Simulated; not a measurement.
Input:

Input:
```yaml
crystal:
  periodic: [false, false, false]
  atoms:
    - {symbol: B, position_ang: [0.22645289, 0.26515512, 0.04119097]}
    - {symbol: Cl, position_ang: [-1.55168755, -0.01159838, -0.48890061]}
    - {symbol: F, position_ang: [0.46900764, 1.60343943, -0.03537415]}
    - {symbol: S, position_ang: [1.31408470, -0.97247237, 0.52648268]}
basis:
  gaussian:
    orbitals: def2-TZVPD
hamiltonian:
  xc: {name: BLYP}
total_charge: -1
output: {forces: true}
```

Predict the final energy.

-983.35069 Eh (BLYP/def2-TZVPD). The basis has 169 functions.
